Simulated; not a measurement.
Born–Oppenheimer molecular dynamics of CH$_{4}$Cl$_{2}$Sn (8 atoms, charge 0, multiplicity 1). It starts at the highest image of a converged band. Of that band: Neighbouring images differ by up to 1.5 eV, so the band resolves the path poorly. A vibrational analysis at the climbing image gives one clearly imaginary mode, 981i cm⁻¹: a first-order saddle point.

The calculation used RKS PBE0/def2-SVP.

```json
{
  "ensemble": "NVE (velocity Verlet)",
  "time step": "0.5 fs",
  "steps asked": "200",
  "starting velocities drawn for": "100 K",
  "seed": "5748"
}
```

First frame:

```xyz
8
Properties=species:S:1:pos:R:3
Sn -0.414 0.050 0.425
H 0.839 0.263 1.687
Cl 2.185 -0.374 0.743
Cl -0.557 1.760 -1.211
C -1.012 -1.702 -0.672
H -0.788 -2.599 -0.080
H -2.088 -1.645 -0.888
H -0.444 -1.711 -1.613
```

Task: What does the run give?

Result: The run went to its last step.

| Quantity | Value |
| --- | --- |
| steps done | 200 |
| time covered | 100 fs |
| mean temperature over the second half | 1176 K |
| spread of the potential energy over the second half | 43.8 meV per atom |
| mean potential energy of the second half above the start | -104.3 meV per atom |

The conserved energy stayed within 0.12 meV per atom of its start (net change -0.098 meV per atom), so the integration is sound. The kinetic energy rose, since the run started high on the potential surface and went downhill. A run of 0.1 ps of so small a system gives no equilibrium averages. The orbitals stay closed-shell, which can raise the energy where a bond breaks towards radicals; this wasn't checked here.

Task: What happens to the structure?

Result: Between its relaxed ends the band would form H2–Cl3 and break Sn1–H2. These pairs go: H2–Cl3 1.76 → 2.68 Å, Sn1–H2 1.79 → 1.76 Å. In the last frame they stand as before the step (other bonds may differ from the relaxed reactants and products). It ends as one piece, CH4Cl2Sn. Pairs count as bonded within 1.25 times the sum of covalent radii (0.12 Å more for H–H). This is one draw of velocities; another would differ in detail.

Task: How do temperature and energy run in time?

Result: 
| time (fs) | T (K) | potential energy less start (eV) | conserved less start (meV/atom) |
| --- | --- | --- | --- |
| 0 | 100 | 0.000 | 0.00 |
| 3 | 58 | 0.033 | 0.06 |
| 6 | 51 | 0.038 | 0.04 |
| 9 | 62 | 0.030 | 0.03 |
| 12 | 63 | 0.029 | 0.04 |
| 15 | 52 | 0.037 | 0.02 |
| 18 | 26 | 0.058 | 0.06 |
| 21 | 66 | 0.026 | 0.01 |
| 24 | 48 | 0.041 | 0.06 |
| 27 | 70 | 0.024 | 0.04 |
| 30 | 145 | -0.035 | 0.05 |
| 33 | 304 | -0.158 | 0.08 |
| 36 | 672 | -0.444 | 0.05 |
| 39 | 1225 | -0.873 | -0.01 |
| 42 | 1650 | -1.203 | -0.10 |
| 45 | 1717 | -1.254 | -0.03 |
| 48 | 1702 | -1.243 | -0.01 |
| 51 | 1710 | -1.249 | -0.05 |
| 54 | 1583 | -1.151 | -0.04 |
| 57 | 1192 | -0.847 | -0.03 |
| 60 | 717 | -0.478 | 0.08 |
| 63 | 541 | -0.342 | 0.04 |
| 66 | 584 | -0.375 | 0.05 |
| 69 | 841 | -0.574 | 0.04 |
| 72 | 1244 | -0.887 | -0.01 |
| 75 | 1613 | -1.173 | 0.00 |
| 78 | 1861 | -1.366 | -0.07 |
| 81 | 1814 | -1.329 | -0.04 |
| 84 | 1574 | -1.143 | -0.05 |
| 87 | 1223 | -0.871 | -0.02 |
| 90 | 860 | -0.590 | 0.00 |
| 93 | 573 | -0.367 | 0.05 |
| 96 | 738 | -0.494 | 0.10 |
| 99 | 1389 | -1.001 | -0.12 |

The run took 9.6 min on 2 threads of Arm Neoverse V1, with other jobs on the host, peak memory 0.22 GiB.
